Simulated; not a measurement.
Consider the formal exchange of groups at a B–S bond: `BSC(O)O` + `BCC(C)O` → `BCC(B)O` + `CSC(O)O`.

Isolated molecules relaxed with PBE0-D4/def2-TZVP; ΔE leaves out vibrations. CCSD(T)/CBS adds triple-zeta CCSD(T) − MP2 to the extrapolated MP2 energy (def2 sets, frozen cores). DFT in def2-TZVPP. One conformer a species, not always the lowest.

`BSC(O)O`:

Z-matrix (Å, degrees):
```
C
S 1 1.873
O 1 1.364 2 112.1
O 1 1.388 2 109.4 3 120.3
H 1 1.094 2 105.6 3 -117.1
B 2 1.753 1 103.2 3 120.6
H 3 0.965 1 108.2 2 76.0
H 4 0.962 1 109.2 2 47.1
H 6 1.195 2 120.4 1 -0.0
H 6 1.191 2 117.0 1 179.6
```

`BCC(C)O`:

Cartesian coordinates in Å:
```
B -0.092 -1.552 -1.539
C -0.619 -0.376 -0.673
C 0.400 0.242 0.264
C -0.133 1.432 1.037
O 0.787 -0.807 1.143
H -0.848 -2.351 -2.015
H 1.072 -1.632 -1.811
H -1.531 -0.633 -0.121
H -0.939 0.377 -1.415
H 1.270 0.558 -0.332
H -1.005 1.140 1.627
H -0.426 2.238 0.360
H 0.624 1.831 1.719
H 1.442 -0.466 1.757
```

`BCC(B)O`:

Cartesian coordinates in Å:
```
B -0.376 0.932 1.631
C -0.563 0.467 0.163
C 0.312 -0.733 -0.301
B 0.033 -0.713 -1.824
O 1.674 -0.530 0.011
H 0.512 0.526 2.330
H -1.124 1.744 2.092
H -0.301 1.371 -0.421
H -1.628 0.310 -0.047
H -0.076 -1.634 0.196
H 0.801 -0.181 -2.569
H -1.016 -1.125 -2.227
H 1.751 -0.433 0.965
```

`CSC(O)O`:

```xyz
11

C    -0.748    1.121   -1.211
S    -0.358    1.116    0.544
C     0.632   -0.400    0.663
O    -0.067   -1.432    0.038
O     0.887   -0.657    2.001
H    -1.344    2.017   -1.391
H     0.159    1.179   -1.815
H    -1.324    0.239   -1.483
H     1.612   -0.246    0.199
H     0.514   -2.200    0.008
H     0.035   -0.738    2.447
```

```csv
species,ωB97M-V energy (Eh)
`BSC(O)O`,-614.61193
`BCC(C)O`,-219.75758
`BCC(B)O`,-205.86183
`CSC(O)O`,-628.46079
```

Question: Work out ΔE.

Answer: ΔE = (-205.86183) + (-628.46079) − (-614.61193) − (-219.75758) = 0.04689 Eh = +1.28 eV. CCSD(T)/CBS gives +1.31 eV.

Largest T1 diagnostic among the species: 0.014.

In def2-TZVPP, CCSD(T) changes the Hartree–Fock value by +0.07 eV (the triples alone add +0.02 eV) and MP2 changes it by +0.07 eV.

Wall-clock times of runs on species here (10 to 14 atoms): PBE0-D4/def2-TZVPP single point (4 runs), 2.1 to 2.7 s each; wB97M-V/def2-TZVPP single point (4 runs), 8 to 10 s each; PBE0-D4/def2-TZVP relaxation (4 runs), 26 to 81 s each; CCSD(T)/def2-TZVPP single point (4 runs), 2 to 2.9 min each. They ran on 4 threads of various AMD EPYC and Arm Neoverse processors. The hosts were shared, so the times are rough. The program was a development build.
